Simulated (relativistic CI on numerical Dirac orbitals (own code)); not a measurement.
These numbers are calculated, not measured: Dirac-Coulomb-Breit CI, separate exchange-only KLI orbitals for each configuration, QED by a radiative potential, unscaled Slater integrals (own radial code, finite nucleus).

Configurations in the expansion (outside the closed core [Kr] 4d10 4f14): 5s²5p⁶5d⁵, 5s²5p⁶5d⁴5f, 5s²5p⁵5d⁶, 5s²5p⁶5d⁴6s, 5s²5p⁶5d⁴5g, 5s5p⁶5d⁶, 5s²5p⁵5d⁵5f, 5s²5p⁶5d⁴6p, 5s²5p⁶5d³5f6s, 5s²5p⁵5d⁵5g, 5s5p⁶5d⁵5f, 5s²5p⁶5d³6s6p, 5s²5p⁶5d⁴6d, 5s²5p⁶5d⁴7s, 5s²5p⁶5d³6s², 5s²5p⁶5d²5f6s², 5s²5p⁶5d²5g6s², 5s²5p⁵5d³5f6s², 5p⁶5d⁷, 5p⁵5d⁸, 5p⁵5d⁷5f. Double excitations out of closed p, d and f shells are left out; levels of such configurations are missing from the list, as are those of other unlisted configurations, and high levels can miss mixing partners. These lack a partner that the ground configuration has and come out too high: 5s²5p⁵5d⁵5g.

At this charge energies of transitions that change n are usually good to better than 1 %, and those within a shell (Δn = 0) to a few per cent. Terms inside the open d or f shell come out 10 to 20 % too wide with unscaled integrals.

Outline of the computed level scheme of Fm XXVIII. Lowest level of each configuration: 5s²5p⁶5d⁵ ⁴P5/2 at 0.000 eV; 5s²5p⁵5d⁶ ⁴G°11/2 at 141.549 eV; 5s²5p⁶5d⁴5f ²F°5/2 at 149.773 eV.

Some strong electric-dipole decays among the lowest 45 levels: 5s²5p⁵5d⁶ ²P°3/2 → 5s²5p⁶5d⁵ ⁴P5/2 (6.4e+10 s⁻¹); 5s²5p⁶5d⁴5f ²F°5/2 → 5s²5p⁶5d⁵ ⁴P5/2 (5.4e+10 s⁻¹); 5s²5p⁵5d⁶ ⁴D°7/2 → 5s²5p⁶5d⁵ ⁴P5/2 (2.7e+10 s⁻¹); 5s²5p⁵5d⁶ ⁴D°7/2 → 5s²5p⁶5d⁵ ⁴P5/2 (1.4e+10 s⁻¹).

LS names give the leading component of a level, which can be under half, so a name can repeat, a term be missing and a line seem to break the LS rules.

Cost: the calculation behind this needed 18 s of wall time on one thread of Arm Neoverse V1. The host was shared, so the time is rough.
